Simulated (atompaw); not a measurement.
# Mn: PAW (atompaw) pseudisation with PBE, scalar-relativistic reference atom.

| Quantity | Value |
| --- | --- |
| Element | manganese |
| Generator | atompaw 4.2.0.5 |
| Type | PAW |
| Functional | PBE |
| Relativity | scalar-relativistic |
| Frozen core | [Ar] |
| Valence charge | 7 |
| Reference configuration | 3d5 4s2 4p0 |
| Partial waves | 4s (bound): rc 3.00 bohr; 4s channel at 2.7 Ry: rc 3.00 bohr; 4p (bound, empty): rc 3.00 bohr; 4p channel at 2.1 Ry: rc 3.00 bohr; 3d (bound): rc 1.85 bohr; 3d channel at 4.55 Ry: rc 1.85 bohr |
| Local potential | ultrasoft scheme with l = 3 at 0 Ry, radius 1.36 bohr |
| Core correction | smooth core density matched at 1.75 bohr |
| Augmentation charge | sinc compensation charge, radius 2.60 bohr; PAW radius 3.00 bohr; waves and projectors: custom rrkj gramschmidtortho |

All-electron outer shells of the reference configuration (PBE, scalar-relativistic, ld1.x):

| shell | level (eV) | outermost node (bohr) | outermost maximum (bohr) |
| --- | --- | --- | --- |
| 3s | -85.88 | 0.34 | 0.74 |
| 3p | -54.59 | 0.31 | 0.75 |
| 3d | -6.77 | – | 0.76 |
| 4s | -5.11 | 1.05 | 2.51 |
| 4p | -1.37 | 1.16 | 3.43 |

Results:

| Quantity | Value |
| --- | --- |
| Cutoffs needed | 30 Ry and 50 Ry (the cutoffs (Ry, on a coarse ladder) from which the occupation-weighted sum of valence levels, in a spherical-Bessel basis at the reference potential, stays within 10 and 1 mRy of its value at 400 Ry) |
| Ghost test | ghost state, extra bound levels that the all-electron valence spectrum of the same l lacks: s at -86.9 eV; a true bound ghost makes a file unfit for plane-wave use (spherical-Bessel basis up to 400 Ry, 20 bohr box) |
| Lowest eigenvalue of the overlap operator | 0.21 (s channel) |
| Overlap eigenvalues printed by atompaw (projector basis) | 0.0134, 0.318, 2.68, 5.28, 9.86, 638 |
| Share of each valence orbital outside the PAW sphere | 4s 47 %, 4p 77 %, 3d 3 % |

Generation and tests took about 8 s on one core of a shared server CPU.
